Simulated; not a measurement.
# Which isomer of C3H10BeSi gives these data?

These gas-phase data were calculated for one isomer of C3H10BeSi at PBE0-D3(BJ)/def2-SVP (harmonic, unscaled wavenumbers; equilibrium rotational constants with average atomic masses):

* rotational constants: 4.677, 3.145, 2.101 GHz
* all wavenumbers above 1500 cm⁻¹: 3136, 3120, 3104, 3102, 3057, 3037, 3033, 2199, 2191, 2160
* dipole moment: 0.78 D (PBE0/def2-SVPD)

Candidates:

(1) `[BeH][CH2][SiH2]CC`, a singlet
(2) `[BeH][C@H]([SiH3])CC`, a singlet

Task: Assign the data to one candidate and say why.

Result: Candidate (1). 7 modes lie between 2750 and 3290 cm⁻¹, one for each C–H bond, while (2) has 6.

The same quantities for all candidates:

```tsv
	rotational constants (GHz)	wavenumbers above 1500 cm⁻¹	dipole (D)	E above the lowest, PBE0-D3(BJ)/def2-SVP (kcal/mol)
(1)	4.677, 3.145, 2.101	3136, 3120, 3104, 3102, 3057, 3037, 3033, 2199, 2191, 2160	0.78	0.0
(2)	7.027, 2.215, 1.817	3146, 3126, 3076, 3037, 3031, 3000, 2212, 2211, 2205, 2161	1.19	11.7
```

Each candidate is one conformer. Programs: an electronic-structure code.

Timing: 6 timed runs behind this (inputs of 15 atoms) needed 6.3 s to 4.2 min of wall time each (median 38 s), on 2 threads of Intel Xeon at 2.7 GHz. Launch command: `dft run input.yaml --threads 2 --pin off --max-ram 4350MiB --events-out events.jsonl --progress --plain --runs-dir runs`. The hosts were shared, and the program was a development build.
